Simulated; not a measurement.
# Interaction energy ladder

The pair of CH$_{4}$S (SMILES CS, atoms 1–6) and C$_{6}$H$_{6}$ (SMILES c1ccccc1, atoms 7–18), both closed shells, in one local arrangement (a lower one may exist), relaxed at PBE0-D4/def2-TZVP:

C1  (0.275, 0.498, -2.751)
S2  (-0.028, -1.243, -2.386)
H3  (-0.560, 1.121, -2.432)
H4  (0.377, 0.576, -3.834)
H5  (1.196, 0.846, -2.286)
H6  (-0.115, -1.115, -1.052)
C7  (-1.275, -0.757, 1.438)
C8  (-0.053, -1.375, 1.660)
C9  (1.127, -0.675, 1.450)
C10  (1.084, 0.645, 1.023)
C11  (-0.139, 1.263, 0.803)
C12  (-1.318, 0.562, 1.008)
H13  (-2.197, -1.306, 1.594)
H14  (-0.019, -2.407, 1.991)
H15  (2.082, -1.160, 1.616)
H16  (2.006, 1.191, 0.859)
H17  (-0.172, 2.294, 0.468)
H18  (-2.273, 1.043, 0.831)
(Å)

Computed with an electronic-structure code (basis: def2-TZVPPD, with def2-QZVPPD for the basis limit); correlated methods freeze the cores. B3LYP uses VWN-RPA correlation. Extrapolation: Hartree–Fock as exp(−7.88 √X), correlation as X^−2.97. Interaction energies count from these two fragments, frozen as in the pair, with the counterpoise correction; negative means bound.

Problem. What is the interaction energy by CCSD(T) at an estimated basis limit (MP2 extrapolated from triple and quadruple zeta, plus CCSD(T) − MP2 in triple zeta)? (Judge from chemistry; the value comes from the calculation.)

Solution. By the calculation: -3.43 kcal/mol. Hartree–Fock alone gives 1.37 kcal/mol at the basis limit, so without correlation the pair would not bind at this distance. It counts from the two fragments frozen as in the pair.

The same quantity by other methods in triple zeta, and each one's difference from that estimate:
| method | E_int (kcal/mol) | difference |
| --- | --- | --- |
| PBE-D4 | -3.50 | -0.07 |
| revPBE-D4 | -3.47 | -0.04 |
| BLYP-D4 | -3.33 | 0.10 |
| r2SCAN-D4 | -3.34 | 0.09 |
| B97M-V | -3.14 | 0.29 |
| PBE0-D4 | -3.53 | -0.10 |
| B3LYP-D4 | -3.46 | -0.03 |
| HSE06-D4 | -3.46 | -0.03 |
| wB97X-V | -3.28 | 0.15 |
| wB97M-V | -3.35 | 0.08 |
| B2PLYP | -1.15 | 2.27 |
| HF | 1.37 | 4.79 |
| MP2 | -4.11 | -0.68 |
| CCSD | -2.31 | 1.11 |
| CCSD(T) | -3.07 | 0.36 |
Differences are method less estimate.

Basis-set superposition shift (counterpoise-corrected less uncorrected): CCSD(T) 1.20; MP2 1.21; HF 0.13; PBE0-D4 0.14; wB97M-V 0.16 kcal/mol.

No T1 diagnostic of these runs exceeds 0.011. The restricted Hartree–Fock reference is unstable towards an unrestricted one at one or more of these structures.

For scale, one of the runs: CCSD(T)/def2-TZVPPD, 480 basis functions (an equivalent command: `dft run in.yaml --threads 4 --backend cuda`). Hardware: 4 CPU threads and a share of one NVIDIA H100, shared host. Wall time 84 s; peak host memory 1 GiB.
